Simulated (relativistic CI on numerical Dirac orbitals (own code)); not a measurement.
Radial Dirac CI calculation of Md VII: levels, rates and radial parameters.

Command:

```sh
python run_levels.py task.json out
```

Input:

```
atom Md  Z=101  charge=6  electrons=95
nucleus A=258  rms_radius_fm=5.8921
hamiltonian dirac-coulomb  breit=on  qed=on  c_scale=1
orbitals kli  potential=per-configuration
slater_scale 1
correlation none
mixing on
configurations
  [Rn] 5f9
  [Xe] 4f14 5d10 5f11 6s2 6p4
  [Xe] 4f14 5d10 5f10 6s2 6p5
  [Rn] 5f8 6d
end
```

Hardware: one thread of Intel Xeon Platinum 8175M, on a shared host. Rates were computed among at most 60 levels.

Question: How large is the problem, and how long does it take?

Answer: 4123 determinants at the lowest M give 4123 levels; 39 SCF iterations in all; about 8.3 s of CPU and 0.17 GiB at the peak.
